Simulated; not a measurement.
Values are calculated unless marked as measured or tabulated.
All-electron atom: neutral chlorine in [Ne] 3s2 3p5 (the NIST ground configuration). Level of theory: Dirac Kohn-Sham, LDA (Slater exchange, Perdew-Wang correlation), spin-unpolarised, spherical densities, point nucleus; open shells fill j = l - 1/2 first (a radial shooting solver on a logarithmic mesh with Libxc functionals).

Spin-orbit splittings of the eigenvalues, e(l+1/2) - e(l-1/2), with zeta = 2 splitting/(2l+1) and mean radii in bohr:

[
 {"shell": "2p", "occ.": "6", "splitting (eV)": "1.693", "zeta (eV)": "1.129", "<r> j=l-1/2": "0.4061", "<r> j=l+1/2": "0.4085"},
 {"shell": "3p", "occ.": "5", "splitting (eV)": "0.1268", "zeta (eV)": "0.08453", "<r> j=l-1/2": "1.838", "<r> j=l+1/2": "1.849"}
]

The run behind this took 0.09 s of wall time on one thread (processor not recorded).
